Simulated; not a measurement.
A structure relaxed at PBE0-D4/def2-TZVP, charge 0, multiplicity 1:

Cartesian coordinates in Å:
```
C -1.493 -0.418 -0.358
Sn 0.305 0.248 0.546
O 1.078 1.787 -0.406
O 1.538 -1.262 0.281
H -1.996 -1.133 0.294
H -1.248 -0.907 -1.301
H -2.153 0.429 -0.544
H 0.303 0.763 2.171
H 1.253 1.608 -1.332
H 2.413 -1.114 0.648
```

Problem. Give its formula and SMILES.

Solution. CH6O2Sn, `[CH3][SnH]([OH])[OH]`.

Problem. Summarise the bond lengths by kind.

Solution. 1 × C–Sn 2.120 Å; 3 × C–H 1.090 Å; 2 × O–Sn 1.967 to 1.968 Å; 1 × H–Sn 1.704 Å; 2 × H–O 0.960 Å.

Results of the Gaussian-basis code of the program.

Wall times of runs on this molecule (10 atoms): PBE0-D4/def2-TZVP relaxation, 83 s; PBE0-D4/def2-TZVP vibrational analysis, 1.7 min. They ran on 4 threads (processor not recorded). The program was a development build.
